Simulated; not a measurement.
Cost and result for the atomization energy of C$_{4}$H$_{10}$BF, SMILES `CCB(F)CC` (16 atoms, 15 bonds).

```xyz
16

C     2.108   -1.506    0.535
C     1.219   -0.293    0.777
B    -0.070   -0.183   -0.106
F    -0.492   -1.282   -0.742
C    -0.895    1.136   -0.291
C    -2.310    0.983   -0.836
H     2.519   -1.501   -0.478
H     1.547   -2.436    0.647
H     2.950   -1.538    1.231
H     1.791    0.640    0.699
H     0.860   -0.292    1.818
H    -0.891    1.699    0.650
H    -0.296    1.761   -0.972
H    -2.310    0.452   -1.790
H    -2.939    0.409   -0.151
H    -2.791    1.951   -0.992
```

The species carries charge 0 and has multiplicity 1. Geometry: relaxed with PBE0-D4/def2-TZVP. It is one conformer, not always the lowest. Program: an electronic-structure code. All runs use 4 threads of an Intel Xeon 6975P-C on a shared host. Times are those of one run each, without the atoms' runs, and a repeat can differ threefold. Electronic energies, without spin–orbit coupling; frozen cores. CCSD(T)/CBS adds CCSD(T) − MP2 in def2-TZVPP to the MP2 limit, and its time is that of the two runs behind it. T1 = 0.011. B3LYP takes the VWN-RPA correlation (the form of Gaussian; ORCA's B3LYP/G). HSE06 is the plane-wave form, built on full-range PBE exchange.

CCSD(T)/CBS is a level of theory with its own doubt, some kJ/mol a heavy atom from the limit and from the frozen cores, so smaller differences don't rank the functionals.

```tsv
level	functions	atomization (kcal/mol)	difference from CCSD(T)/CBS	per bond
CCSD(T)/CBS(def2)	–	1542.1	0.0	0.0
ωB97M-V/def2-TZVPP (with forces)	326	1549.8	7.7	0.5
r2SCANh-D4/def2-TZVPP	326	1545.4	3.3	0.2
PBE-D4/def2-TZVPP (with forces)	326	1571.8	29.7	2.0
HSE06-D4/def2-TZVPP	326	1555.5	13.4	0.9
B3LYP-D4/def2-TZVPP (with forces)	326	1546.8	4.7	0.3
MP2/def2-QZVPP	642	1549.0	6.9	0.5
CCSD(T)/def2-TZVPP	326	1511.6	-30.5	-2.0
BLYP-D4/def2-TZVPP	326	1538.0	-4.1	-0.3
BHLYP-D4/def2-TZVPP	326	1514.5	-27.6	-1.8
LDA (SPW92)/def2-TZVPP	326	1747.1	205.0	13.7
B2PLYP/def2-TZVPP	326	1532.8	-9.3	-0.6
CCSD(T)/def2-SVP	134	1489.2	-52.9	-3.5
```

(1) Order the runs by time, with rough figures. (An estimate is asked.)

## Answers

(1) The calculation gave: LDA (SPW92)/def2-TZVPP 1.6 s; BLYP-D4/def2-TZVPP 2.2 s; PBE-D4/def2-TZVPP (with forces) 3 s; BHLYP-D4/def2-TZVPP 3.3 s; HSE06-D4/def2-TZVPP 3.9 s; B3LYP-D4/def2-TZVPP (with forces) 4.2 s; r2SCANh-D4/def2-TZVPP 4.3 s; B2PLYP/def2-TZVPP 7 s; CCSD(T)/def2-SVP 7.5 s; ωB97M-V/def2-TZVPP (with forces) 11 s; MP2/def2-QZVPP 30 s; CCSD(T)/def2-TZVPP 5.1 min; CCSD(T)/CBS(def2) 5.6 min.

At CCSD(T), def2-SVP lies −52.9 kcal/mol from the extrapolated value and def2-TZVPP −30.6 kcal/mol: correlation converges slowly with the basis, and small sets miss more of it in the bonded molecule than in its fragments. The D4 term adds +10.2 kcal/mol with B3LYP and +5.4 kcal/mol with PBE0; it sums over pairs of atoms, weighted by their polarisabilities, and B3LYP, whose exchange is more repulsive, gets the larger term. From r2SCAN to r2SCAN0 (25 % exact exchange), in def2-TZVPP and without D4, the atomization energy moves by −14.4 kcal/mol: exact exchange takes away binding that semilocal exchange gives to molecules.
